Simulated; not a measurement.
`CC[O][GaH][F]` + `[OH][GeH3]` → `[F][GaH][O][GeH3]` + `CCO`  (ligand exchange at a Ga–O bond)

Isolated molecules relaxed with PBE0-D4/def2-TZVP; ΔE leaves out vibrations. CCSD(T)/CBS adds triple-zeta CCSD(T) − MP2 to the extrapolated MP2 energy (def2 sets, frozen cores). DFT in def2-TZVPP. For Ga, Ge outer-core shells are correlated without core-valence functions, which leaves a few kJ/mol of doubt a bond. Scalar relativity is left out up to krypton. Each species was taken in one conformer, which may not be the lowest.

```json
{"level": "BLYP-D4", "ΔE (kcal/mol)": "-1.9"}
{"level": "r2SCANh-D4", "ΔE (kcal/mol)": "-2.8"}
{"level": "ωB97M-V", "ΔE (kcal/mol)": "-2.9"}
{"level": "r2SCANh", "ΔE (kcal/mol)": "-2.9"}
{"level": "r2SCAN0", "ΔE (kcal/mol)": "-3.2"}
{"level": "CCSD/def2-SVP", "ΔE (kcal/mol)": "-4.2"}
{"level": "HF/def2-TZVPP", "ΔE (kcal/mol)": "-4.7"}
{"level": "HF/def2-QZVPP", "ΔE (kcal/mol)": "-4.7"}
```

What does CCSD(T)/CBS give? (Estimate.)

Computed: -3.1 kcal/mol. The listed levels differ from it by 1.2, 0.3, 0.2, 0.2, -0.1, -1.1, -1.6, -1.6 kcal/mol.

Largest T1 diagnostic among the species: 0.014.

Leaving LDA and LC-ωPBE aside and taking each functional with its dispersion term where it has one, the values, not all of them listed here, spread over 1.8 kcal/mol, from BHLYP-D4 to revPBE-D4. At CCSD(T), def2-SVP lies −1.0 kcal/mol from the extrapolated value and def2-TZVPP −0.1 kcal/mol.

CCSD(T)/CBS has its own doubt, a few kJ/mol and more with outer-core shells, so smaller differences from it don't rank the levels.

Wall-clock times of runs on species here (6 to 11 atoms): LC-wPBE/def2-TZVPP single point (3 runs), 0.4 to 3.2 s each on 4 threads; PBE0-D4/def2-TZVP vibrational analysis (4 runs), 11 s to 3.2 min each on 2 to 4 threads. They ran on various AMD EPYC, Arm Neoverse and Intel Xeon processors (where recorded). Some hosts were shared with other jobs. The program was a development build.
